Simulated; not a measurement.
Reaction (atomization): `[NH2][Zn][Br]` → Br• + 2 H• + N• + Zn (atom)

Isolated molecules relaxed with PBE0-D4/def2-TZVP; ΔE leaves out vibrations. CCSD(T)/CBS is the MP2 limit (def2-TZVPP, def2-QZVPP) plus CCSD(T) − MP2 in def2-TZVPP, frozen cores. This one scheme is used for every species, atoms too. DFT in def2-TZVPP. HSE06 is defined as in plane-wave codes. No spin–orbit coupling; open shells (•) take unrestricted orbitals. Spin–orbit coupling would lower the free atoms: clearly for Br. For Br outer-core shells are correlated without core-valence functions, so the limit isn't a true one: a few kJ/mol of doubt a bond, and 10 to 20 or more in all where bonds break to atoms. Scalar relativity is left out up to krypton. One conformer a species, not always the lowest.

`[NH2][Zn][Br]`:

```xyz
5

N     0.188   -0.180   -0.968
Zn   -0.231    0.346    0.718
Br   -0.805    1.147    2.720
H     1.171   -0.336   -1.149
H    -0.322   -0.978   -1.320
```

```
         level  ΔE (eV)  difference from CCSD(T)/CBS
        PBE-D4    13.64                         0.10
       BLYP-D4    13.16                        -0.38
     r2SCAN-D4    13.49                        -0.05
        B97M-V    13.20                        -0.34
      BHLYP-D4    12.79                        -0.75
       ωB97M-V    13.41                        -0.13
          BLYP    13.00                        -0.54
        r2SCAN    13.48                        -0.06
         HSE06    13.32                        -0.22
     CAM-B3LYP    13.32                        -0.22
  MP2/def2-SVP    12.49                        -1.05
 CCSD/def2-SVP    11.92                        -1.62
MP2/def2-TZVPP    13.35                        -0.19
 HF/def2-QZVPP     8.88                        -4.66
MP2/def2-QZVPP    13.73                         0.19
  HF/CBS(def2)     8.89                        -4.65
   CCSD(T)/CBS    13.54                            0
```

Largest T1 diagnostic among the species: 0.017.

Leaving LDA and LC-ωPBE aside and taking each functional with its dispersion term where it has one, the values spread over 0.85 eV, from BHLYP-D4 to PBE-D4. LDA lies +2.07 eV from PBE without D4, its usual overbinding. In def2-TZVPP, CCSD(T) changes the Hartree–Fock value by +4.13 eV (the triples alone add +0.26 eV) and MP2 by +4.55 eV; breaking electron pairs costs correlation energy, which Hartree–Fock lacks.

For atomizations the MP2-based limit and the directly extrapolated one differ by several kJ/mol either way, and by 10 to 25 for some Ge, Se and Sn compounds, so smaller differences from it don't rank the levels.

Wall times of runs on species here (5 atoms): BLYP-D4/def2-TZVPP single point, 1.9 s; PBE0-D4/def2-TZVPP single point, 3.4 s; r2SCAN-D4/def2-TZVPP single point, 6 s; LC-wPBE/def2-TZVPP single point, 7.5 s; wB97M-V/def2-TZVPP single point, 13 s; PBE0-D4/def2-TZVP vibrational analysis, 88 s. They ran on 2 threads (processor not recorded). The program was a development build.
